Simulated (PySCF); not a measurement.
**³¹P chemical shifts**

[PySCF: shielding tensors at PBE0/pcSseg-1 (GIAO); structure optimised with GFN2-xTB; single conformer; non-relativistic; isolated molecule; averaged over atoms made equivalent by symmetry, fast rotation or ring inversion]

Shieldings were converted by a linear fit to measured shifts: ³¹P: δ = 270.09 − 0.828σ (rms 18.1 ppm, 64 shifts vs H3PO4, solution or neat liquid). A few per cent of atoms miss by over 2 rms, more outside the fitted compound classes.

Problem. Give the ³¹P shifts of `Cc1ccpc(C)c1C`, `CCc1ccpc(C)c1`.

Solution. 
| compound | environment | δ (ppm) |
| --- | --- | --- |
| Cc1ccpc(C)c1C | phosphorus bonded to 2 C, in a 6-membered ring | 187.4 |
| CCc1ccpc(C)c1 | phosphorus bonded to 2 C, in a 6-membered ring | 179.2 |

Problem. Order these by ³¹P shift, lowest first.
A. FP[SiH3]
B. C#CP=C=C(C)C(C)C
C. CP(C)c1ccccc1
D. O=C=PCC(F)(F)F
E. Cc1cpcc(C)c1C
F. CC=C=PC1=CCCC1

Solution. D (-198.4 ppm, phosphorus bonded to 2 C), C (-44.6 ppm, phosphorus bonded to 3 C), B (16.7 ppm, phosphorus bonded to 2 C), F (50.9 ppm, phosphorus bonded to 2 C), A (118.3 ppm, phosphorus bonded to F, Si, H), E (183.9 ppm, phosphorus bonded to 2 C, in a 6-membered ring).

Time and hardware: 8 timed runs behind this (PBE0/pcSseg-1 NMR shielding; inputs of 7 to 20 atoms) took 4.9 s to 2.2 min of wall time each (median 46 s), on one thread of various Arm Neoverse and Intel Xeon processors (where recorded). Some hosts were shared, so the times are rough.
